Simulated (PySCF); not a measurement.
Compound: C3H7BCl2O.
Atom-mapped SMILES: `[Cl:1][BH:2][O:3][CH2:4][CH2:5][CH2:6][Cl:7]` (hydrogens: H8 on B2; H9, H10 on C4; H11, H12 on C5; H13, H14 on C6)

Structure used (GFN2-xTB), in Å, numbered top down from 1:
```xyz
14
C3H7BCl2O angstrom
Cl     3.2094    1.4052    0.0731
B      2.4312   -0.1143   -0.2424
O      1.2266   -0.4036    0.2043
C      0.3721    0.4313    0.9671
C     -1.0034    0.5123    0.3044
C     -1.6621   -0.8578    0.2544
Cl    -3.2437   -0.7580   -0.5621
H      2.9887   -0.9290   -0.8704
H      0.8057    1.4330    1.0599
H      0.2872   -0.0175    1.9629
H     -1.6256    1.2068    0.8704
H     -0.8900    0.8988   -0.7100
H     -1.0506   -1.5608   -0.3100
H     -1.8459   -1.2469    1.2561
```

The closed-shell SCF was solved with PySCF and density fitting under several settings on one GFN2-xTB geometry (grid level 2 and gas phase unless stated).

```
                                        settings  basis functions  SCF cycles      E (Eh)  HOMO (eV)  LUMO (eV)  dipole (D)
                                   PBE0/pcSseg-1              168          14  -1138.4655      -8.48      -0.29        1.71
                                  PBE0/def2-SVPD              213          14  -1138.1090      -8.51      -0.41        1.68
              PBE0/pcSseg-1, IEF-PCM cyclohexane              168          14  -1138.4683      -8.46      -0.20        1.91
KT3/pcSseg-1, fitting basis def2-universal-jkfit              168          11  -1148.5574      -7.16      -1.20        1.63
                               PBE0/ANO-RCC-VDZP              141          14  -1137.8673      -8.44      -0.25        1.68
```

**Question.** Estimate the row for these settings: CAM-B3LYP/6-311+G(2d,p), IEF-PCM dichloromethane, fitting basis def2-universal-jkfit.

**Answer.** 
| settings | basis functions | SCF cycles | E (Eh) | HOMO (eV) | LUMO (eV) | dipole (D) |
| --- | --- | --- | --- | --- | --- | --- |
| CAM-B3LYP/6-311+G(2d,p), IEF-PCM dichloromethane, fitting basis def2-universal-jkfit | 247 | 10 | -1139.1097 | -9.84 | 0.68 | 2.19 |

**Question.** Over all rows, what range does the HOMO–LUMO gap span?

**Answer.** From 5.96 eV (KT3/pcSseg-1, fitting basis def2-universal-jkfit) to 10.52 eV (CAM-B3LYP/6-311+G(2d,p), IEF-PCM dichloromethane, fitting basis def2-universal-jkfit). The functional of the narrowest has no exact exchange, that of the widest range-separated exact exchange.

**Question.** Compare two rows with the functional PBE0: PBE0/pcSseg-1 and PBE0/def2-SVPD. Which energy is lower, and by how much?

**Answer.** PBE0/pcSseg-1 (168 functions) lies 0.3565 Eh or 224 kcal/mol below PBE0/def2-SVPD (213 functions). The smaller set gives the lower energy; the two sets aren't nested, so the variational bound doesn't order them by size.

Cycle counts include a coarse-grid stage where the run had one. All basis functions are spherical, in the Pople sets too. KT3 was designed for NMR shieldings or shifts; total energies of different functionals aren't comparable. ANO-RCC sets were contracted for a scalar-relativistic Hamiltonian, but ran non-relativistically here. The structure is a single GFN2-xTB conformer; no vibrational corrections.

Cost: 6 timed runs behind this (inputs of 14 atoms) took 24 s to 2.5 min of wall time each (median 52 s), on one thread of Intel Xeon Platinum 8488C or Intel Xeon at 2.5 GHz. For example: TDDFT PBE0/def2-SVPD, 39 s; KT3/pcSseg-1 NMR shielding, 46 s; PBE0/pcSseg-1 NMR shielding (2 runs), 24 to 70 s each; TDDFT CAM-B3LYP/6-311+G(2d,p), 2.5 min. This isn't a like-for-like benchmark. The hosts were shared, so the times are rough.
